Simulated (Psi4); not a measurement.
The Psi4 input:
```
memory 2 GB

molecule mol {
-1 1
C     2.764282    0.020323    0.869529
C     1.619350   -0.124161   -0.126955
O     1.748406   -0.691079   -1.195296
O     0.530820    0.450269    0.339631
C    -0.731410    0.252344   -0.307731
C    -1.465986    1.576034   -0.392467
C    -1.622892   -0.781228    0.527063
O    -2.826376   -0.900203    0.059588
H     3.714230   -0.000733    0.342117
H     2.655626    0.945103    1.428873
H     2.727360   -0.816349    1.565093
H    -0.565336   -0.167197   -1.304476
H    -1.413897    2.083348    0.569289
H    -1.062896    2.228003   -1.168422
H    -2.503716    1.325242   -0.606459
H    -0.998476   -1.734388    0.526760
H    -1.555754   -0.394796    1.599214
}

set {
  basis sto-3g
  reference rhf
  freeze_core true
  mp2_type conv
  scf_type pk
  puream true
  d_convergence 1e-8
}

energy('ccsd(t)')
print_variables()
```

Problem. What does this run give for the coupled-cluster correlation energy (without the perturbative part), nuclear repulsion energy, total energy, number of basis functions?

Solution. 
| Property | Result |
|---|---|
| coupled-cluster correlation energy (without the perturbative part) | -0.4750 Eh |
| nuclear repulsion energy | 384.9345 Eh |
| total energy | -414.0439 Eh |
| number of basis functions | 49 |

A gas-phase anion may not be bound at this level; its values then depend on the basis.
